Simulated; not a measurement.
He II, configuration 1s1 (the NIST ground configuration).

Calculated with a radial shooting solver on a logarithmic mesh with Libxc functionals: scalar-relativistic Kohn-Sham, r2SCAN, spin-unpolarised, spherical densities, finite nucleus; meta-GGA in the generalised Kohn-Sham scheme; Gaussian nuclear charge, rms radius 1.6755 fm; without spin polarisation the odd electron is poorly described.

Energy parts (eV):
| part | energy |
|---|---|
| total | -51.424 |
| kinetic | 51.015 |
| electron-nucleus | -105.366 |
| Hartree | 16.347 |
| exchange-correlation | -13.420 |

Orbitals (lengths in bohr, moments of r in powers of bohr; <r^-3> diverges for s and p1/2):
| orbital | occ. | eigenvalue (eV) | <r> | <r^4> | <r^-3> | <1/r> |
|---|---|---|---|---|---|---|
| 1s | 1 | -39.5518 | 0.7832 | 1.754 | - | 1.936 |

The highest occupied level is 1s at -39.552 eV. Summed over all electrons, <r^2> = 0.8252 bohr^2, which gives a Langevin (diamagnetic) susceptibility term of -0.654 x 10^-6 cm^3/mol. The electron density at the nucleus is 2.402 e/bohr^3 (large components only). For comparison, the ionisation energy in NIST's Atomic Spectra Database is 54.418 eV (theoretical). In exact Kohn-Sham theory the highest level is minus the ionisation energy, but local and semilocal functionals leave it too shallow, through self-interaction and a potential that decays too fast; potentials with the right tail come closer.

Run time: the calculation behind this needed 0.04 s of wall time on one thread (processor not recorded).
